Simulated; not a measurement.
Coupled-cluster diagnostics for Rh2(CO)8 bridged (Rh₂C₈O₈).

Geometry of the singlet (PBE-D4/def2-SVP):

```xyz
18

C     2.481   -0.904   -0.923
C     0.664   -2.695    0.335
C    -0.138   -1.591   -2.475
C     0.410    0.998   -1.117
C    -0.917    0.487    2.597
C    -1.994    2.159    0.192
C     0.905    2.277    1.346
C    -1.359   -0.745    0.101
O     3.623   -0.841   -1.073
O     0.739   -3.683    0.925
O    -0.464   -1.984   -3.510
O     0.744    1.758   -1.952
O    -1.188    0.191    3.679
O    -2.867    2.872   -0.057
O     1.705    3.033    1.693
O    -2.381   -1.322    0.199
Rh    0.539   -1.055   -0.728
Rh   -0.502    1.045    0.767
```

In the def2 sets Rh takes a core potential; there is no spin–orbit coupling. Correlated methods freeze 16 core orbitals; core or outer-core shells of Rh are correlated, in sets that lack core-valence functions.

Q: Estimate the CCSD(T) correlation energy, the shares of MP2 and (T), T1 and the reference's ⟨S²⟩ for: charge 0, singlet, own geometry in def2-SVP; and the rough time on 2 threads of AMD EPYC 7R13 on a shared host and a share (18 GiB) of an NVIDIA H100 80GB HBM3.

A: 
```
                          state     basis  correlation (eV)  MP2 share (%)  (T) share (%)     T1  ⟨S²⟩ (pure)  wall time                  remarks
charge 0, singlet, own geometry  def2-SVP           -95.649          100.7            5.2  0.027  0.00 (0.00)       43 s  restricted SCF unstable
```
Customary marks for T1 are 0.02 (closed shells), 0.045 (open shells) and about 0.05 (3d metals). T1 exceeds 0.02 in 1 of 1 rows and 0.045 in 0; the higher it lies, the less the single-reference result can be trusted.
